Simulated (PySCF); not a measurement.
## Gas-phase deprotonation enthalpies (298 K, kJ/mol) at the best site tried

Level of theory: ωB97X-D3(BJ)/ma-def2-TZVP single points in PySCF, grid level 2; every species was optimised with PBE0-D3(BJ)/ma-def2-SVP. Enthalpies at 298.15 K use unscaled GFN2-xTB harmonic frequencies. These were taken at the GFN2-xTB minima.

```tsv
molecule	value	site or products
4,4,4-trifluorobutyric acid, O=C(O)CCC(F)(F)F (C4H5F3O2)	1420	O=C([O-])CCC(F)(F)F
CC(C)(C)CC=O (C6H12O)	1529	CC(C)(C)[CH-]C=O
isopropyl acetate, CC(=O)OC(C)C (C5H10O2)	1573	[CH2-]C(=O)OC(C)C
1,2,3-trifluorobenzene, Fc1cccc(F)c1F (C6H3F3)	1594	Fc1[c-]ccc(F)c1F
```

Gas phase, one low conformer a species, no spin-orbit coupling; the best conformer of a species may have been missed, which can turn small differences round.

---

## Gas-phase deprotonation enthalpies (298 K, kJ/mol) at the best site tried

Level of theory: ωB97X-D3(BJ)/ma-def2-TZVP single points in PySCF, grid level 2; every species was optimised with PBE0-D3(BJ)/ma-def2-SVP. Enthalpies at 298.15 K use unscaled PBE0-D3(BJ)/ma-def2-SVP harmonic frequencies.

```tsv
molecule	value	site or products
3-butyn-2-one, C#CC(C)=O (C4H4O)	1515	[C-]#CC(C)=O, site undecided
ClC(Cl)Cl (CHCl3)	1522	Cl[C-](Cl)Cl
C#CCCl (C3H3Cl)	1553	[C-]#CCCl, site undecided
N,N-dimethylthioformamide, CN(C)C=S (C3H7NS)	1611	CN(C)[C-]=S, site undecided
vinyl fluoride, C=CF (C2H3F)	1642	C=[C-]F
methyl fluoride, CF (CH3F)	1722	[CH2-]F
```

Gas phase, one low conformer a species, no spin-orbit coupling; the best conformer of a species may have been missed, which can turn small differences round.

---

## Gas-phase deprotonation enthalpies (298 K, kJ/mol) at the best site tried

Computed at ωB97X-D3(BJ)/ma-def2-TZVP // PBE0-D3(BJ)/ma-def2-SVP with PySCF (density fitting, grid level 2). Enthalpies at 298.15 K use unscaled PBE0-D3(BJ)/ma-def2-SVP harmonic frequencies.

```tsv
molecule	value	site or products
cyclopropanecarboxylic acid, O=C(O)C1CC1 (C4H6O2)	1449	O=C([O-])C1CC1
ethylene glycol, OCCO (C2H6O2)	1533	[O-]CCO
OCC(F)F (C2H4F2O)	1537	[O-]CC(F)F
C[CH2][GeH3] (C2H8Ge)	1548	C[CH2][GeH2-]
acetylene, C#C (C2H2)	1585	[C-]#C
C[Si](C)(C)F (C3H9FSi)	1629	[CH2-][Si](C)(C)F
dimethylamine, CNC (C2H7N)	1665	C[N-]C
```

Gas phase, one low conformer a species, no spin-orbit coupling; the best conformer of a species may have been missed, which can turn small differences round.

Cost: 17 timed runs behind this (inputs of 4 to 19 atoms) needed 17 s to 22 min of wall time each (median 6.7 min), on one thread of various AMD EPYC, Arm Neoverse and Intel Xeon processors. The hosts were shared with other jobs, which can slow a run.
